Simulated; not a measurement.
`O[SiH2]C[SiH2]` radical. The species carries charge 0 and has multiplicity 2.

Z-matrix (Å, degrees):
```
Si
C 1 1.866
O 1 1.650 2 113.1
H 1 1.490 2 108.1 3 -122.9
H 1 1.483 2 110.0 3 117.1
Si 2 1.877 1 112.8 3 -168.9
H 2 1.097 1 109.3 3 -47.8
H 2 1.095 1 109.6 3 70.2
H 3 0.958 1 117.9 2 -69.9
H 6 1.490 2 112.5 1 -163.4
H 6 1.489 2 111.3 1 72.5
```

**Question.** What are the harmonic wavenumbers in cm⁻¹ at PBE0-D4/def2-TZVP (finite differences of forces, unscaled)? (Estimate.)

**Answer.** The calculation gave: 62, 90, 130, 178, 262, 467, 555, 569, 694, 714, 762, 820, 842, 891, 904, 926, 957, 996, 1046, 1378, 2191, 2201, 2217, 2244, 3041, 3106, 3930.

**Question.** Is this a minimum?

**Answer.** Yes, all 27 modes are real.

**Question.** Give the ideal-gas thermochemistry at 298.15 K and 1 bar (rigid rotor, harmonic oscillator; point group C1, symmetry number 1).

**Answer.** Zero-point energy 192.4 kJ/mol; H(298) − E = 214.6 kJ/mol; entropy 359.2 J/(mol·K), of which translation 165.1, rotation 109.9, vibration 78.3, electronic 5.8; G(298) − E = 107.5 kJ/mol. Modes under 100 cm⁻¹ are hindered rotations or soft bends, so the harmonic entropy is rough.

**Question.** And at 400, 500, 600, 800 and 1000 K?

**Answer.** 
```csv
T (K),H − E (kJ/mol),S (J/mol/K),G − E (kJ/mol)
400,227.4,396.2,69.0
500,242.1,428.9,27.7
600,258.4,458.5,-16.7
800,294.5,510.3,-113.7
1000,334.1,554.4,-220.3
```

Wall times of runs on this molecule (11 atoms): PBE0-D4/def2-TZVP relaxation, 59 s; PBE0-D4/def2-TZVP vibrational analysis, 2.4 min. They ran on 4 threads of Arm Neoverse V1. The hosts were shared, so the times are rough. The program was a development build.
